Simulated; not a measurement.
Start from `[CH3][Y]([NH2])[NH2]` and change one atom or group to get `C[O][Y]([NH2])[NH2]`.

PBE0-D4/def2-TZVP geometries, multiplicity 1. Each molecule was computed in one conformer, which needn't be the lowest.

Elements past krypton have def2 core potentials.

```json
{"property": "HOMO–LUMO gap (ωB97M-V/def2-TZVPP) / eV", "`[CH3][Y]([NH2])[NH2]`": "8.52"}
{"property": "HOMO energy (PBE/def2-TZVPP) / eV", "`[CH3][Y]([NH2])[NH2]`": "-5.06"}
{"property": "LUMO energy (PBE0/def2-TZVPP) / eV", "`[CH3][Y]([NH2])[NH2]`": "-1.31"}
{"property": "HOMO–LUMO gap (PBE/def2-TZVPP) / eV", "`[CH3][Y]([NH2])[NH2]`": "3.01"}
{"property": "size of the dipole moment (PBE/def2-TZVPP) / D", "`[CH3][Y]([NH2])[NH2]`": "1.44"}
{"property": "size of the dipole moment (B3LYP/def2-TZVPP) / D", "`[CH3][Y]([NH2])[NH2]`": "1.48"}
```

Task: What does the change do to each property? (Estimate.)

Result: the program gave:
```csv
property,`C[O][Y]([NH2])[NH2]`,shift
HOMO–LUMO gap (ωB97M-V/def2-TZVPP) / eV,8.77,0.25
HOMO energy (PBE/def2-TZVPP) / eV,-5.09,-0.03
LUMO energy (PBE0/def2-TZVPP) / eV,-1.23,0.08
HOMO–LUMO gap (PBE/def2-TZVPP) / eV,3.13,0.12
size of the dipole moment (PBE/def2-TZVPP) / D,0.18,-1.26
size of the dipole moment (B3LYP/def2-TZVPP) / D,0.14,-1.34
```

With PBE0 the HOMO falls by 0.10 eV and the LUMO rises by 0.08 eV, so the gap widens by about 0.18 eV. PBE moves the HOMO by -0.03 eV and ωB97M-V by -0.19 eV. Dipoles are sizes alone; their direction can turn.

B3LYP here is the variant with VWN-RPA as its local correlation; programs differ in this.

Wall-clock times of runs on species here (11 to 12 atoms): PBE0-D4/def2-TZVPP single point (2 runs), 2.6 to 8.5 s each; B97M-V/def2-TZVPP single point (2 runs), 10 to 22 s each; wB97M-V/def2-TZVPP single point (2 runs), 13 to 37 s each; PBE0-D4/def2-TZVP relaxation (2 runs), 19 s to 3.3 min each; PBE0-D4/def2-TZVP vibrational analysis (2 runs), 1.9 to 7 min each. They ran on 4 threads of AMD EPYC or Arm Neoverse V1. The hosts were shared with other jobs. The program was a development build.
